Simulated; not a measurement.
Correlation energies from several functionals, in hartree. Species: Al+ [Ne] 3s2; Ti4+ [Ar]; N [He] 2s2 2p3; Cd [Kr] 4d10 5s2; O+ [He] 2s2 2p3. Calculated with a radial shooting solver on a logarithmic mesh with Libxc functionals: non-relativistic Kohn-Sham, r2SCAN, spin-polarised, spherical densities, point nucleus; meta-GGA in the generalised Kohn-Sham scheme. Every spin shell is full or empty, so the densities are truly spherical. Functionals are evaluated on that one density, not self-consistently.

| functional | Al+ | Ti4+ | N | Cd | O+ |
|---|---|---|---|---|---|
| PW92 | -0.93086 | -1.5859 | -0.42656 | -4.5516 | -0.45932 |
| VWN5 | -0.93526 | -1.5934 | -0.42898 | -4.5714 | -0.46197 |
| PZ | -0.92845 | -1.5829 | -0.42092 | -4.5497 | -0.45221 |
| Wigner | -0.61579 | -0.95750 | -0.26713 | -2.5602 | -0.27342 |
| Chachiyo | -0.91355 | -1.5604 | -0.41284 | -4.4904 | -0.44424 |
| PBEsol | -0.50117 | -0.88880 | -0.21512 | -2.8717 | -0.22664 |
| LYP | -0.48111 | -0.81419 | -0.19215 | -2.4248 | -0.20688 |
| P86 | -0.48134 | -0.87882 | -0.19621 | -2.8766 | -0.20607 |
| PW91 | -0.46683 | -0.84446 | -0.19738 | -2.7390 | -0.20931 |
| OP (B88) | -0.46356 | -0.79842 | -0.19367 | -2.3504 | -0.20909 |
| SCAN | -0.42551 | -0.74850 | -0.18019 | -2.5382 | -0.18903 |
| Tao-Mo | -0.38359 | -0.71263 | -0.15283 | -2.4489 | -0.16180 |

Cost: 5 timed runs behind this took 0.15 to 0.34 s of wall time each (median 0.19 s), on one thread (processor not recorded).
